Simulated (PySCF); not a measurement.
## Am⁶⁷⁺: ionisation energy

Am⁶⁷⁺ [Ar] 3d10 (1S) → Am⁶⁸⁺ [Ar] 3d9 (2D), as a difference of total energies. All numbers are calculated (PySCF 2.14, scalar relativity by spin-free X2C-1e, in an uncontracted even-tempered set (17 s from 21 bohr⁻², ratio 2.5; 13 p from 27 bohr⁻², ratio 2.5; 7 d from 27 bohr⁻², ratio 2.5; 4 f from 110 bohr⁻², ratio 2.7; 3 g from 160 bohr⁻², ratio 2.7)). Correlated levels: outer shells: [Ne] frozen; virtual orbitals above 40 to 60 times the deepest correlated orbital energy dropped. The calculations carry no spin-orbit coupling.

```csv
method,ionisation energy (eV)
UHF,8140.5
PBE,8134.5
PBE0,8136.6
r2SCAN,8137.6
r2SCAN0,8138.9
MP2 (outer shells),8142.2
SCS-MP2 (outer shells),8141.9
```

Estimate what PW91 gives.

8135.1 eV, closest to PBE among the rows shown.

Estimate what LDA gives.

8135.1 eV, closest to PBE among the rows shown.

A first-order spin-orbit estimate (lowest level to lowest level, LS coupling) adds -87.531 eV.

Breit and QED terms and the two-electron picture change are absent.

For comparison: 8040 ± 40 eV (theoretical estimate listed by NIST; NIST Atomic Spectra Database, ionization energies).
